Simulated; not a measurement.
Reactions of C₂H₈B₂FN, SMILES `BN(C)B(C)F`.

Gas-phase electronic energies from the program, PBE0-D4/def2-TZVP geometries. CCSD(T)/CBS is the MP2 limit (def2-TZVPP, def2-QZVPP) plus CCSD(T) − MP2 in def2-TZVPP, frozen cores. This one scheme is used for every species, atoms too. DFT in def2-TZVPP. B3LYP here is the variant with VWN-RPA as its local correlation; programs differ in this. Open shells (•) are unrestricted, without spin–orbit coupling. Spin–orbit coupling would lower the free atoms: a little for B, C, F. def2 core potentials past Kr. For I, Se outer-core shells are correlated without core-valence functions, so the limit isn't a true one: a few kJ/mol of doubt a bond, and 10 to 20 or more in all where bonds break to atoms. Scalar relativity is left out up to krypton. One conformer a species, not always the lowest.

```tsv
reaction	CCSD(T)/CBS(def2) (kJ/mol)
`BN(C)B(C)F` + `C=O` → `CB(F)C=O` + `BNC`	?
`BN(C)B(C)F` + NH₃ → `CB(N)F` + `BNC`	?
`BN(C)B(C)F` + HI → `CB(F)I` + `BNC`	22
`BN(C)B(C)F` + H₂Se → `CB(F)[SeH]` + `BNC`	21
`BN(C)B(C)F` + ethane → `CCB(C)F` + `BNC`	87
`BN(C)B(C)F` + silanol → `CB(F)O[SiH3]` + `BNC`	-56
`BN(C)B(C)F` + H₂ → `BN(C)BC` + H–F	123
`BN(C)B(C)F` → 2 B• + 2 C• + F• + 8 H• + N•	5633
```

Problem. Fill in the missing values. (An estimate is asked.)

Solution. The calculation gave: `BN(C)B(C)F` + `C=O` → `CB(F)C=O` + `BNC`: +104.6 kJ/mol; `BN(C)B(C)F` + NH₃ → `CB(N)F` + `BNC`: -33.5 kJ/mol.

Largest T1 diagnostic: 0.015, for `C=O`.

Wall times of runs on species here (2 to 14 atoms): PBE0-D4/def2-TZVPP single point (17 runs), 0.05 to 3.7 s each; PBE0-D4/def2-TZVP vibrational analysis (16 runs), 0.15 s to 4.3 min each. They ran on 2 to 4 threads of various AMD EPYC, Arm Neoverse and Intel Xeon processors (where recorded). Some hosts were shared, and the program was a development build.
